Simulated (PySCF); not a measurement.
BH2Cl, SMILES BCl. Geometry optimised at B3LYP-D3(BJ)/def2-TZVP.

These are B3LYP-D3(BJ)/def2-TZVP (PySCF) values and carry that method's errors.

Harmonic wavenumbers (cm⁻¹): 820, 871, 1004, 1227, 2619, 2731. Rotational constants (GHz): 229.3, 15.76, 14.75; symmetry number 2.

### Question
Work out the zero-point energy and the ideal-gas rigid-rotor harmonic-oscillator thermochemistry at 298.15 K and 1 atm.

### Answer
ZPE = ½ Σ hcν = ½ × 9274 cm⁻¹ = 55.47 kJ/mol. H − E(el) = 65.87 kJ/mol. Entropy in J/(mol K): translation 157.10, rotation 75.15, vibration 2.00, total 234.25. G − E(el) = -3.97 kJ/mol. Cp = 40.46 J/(mol K).
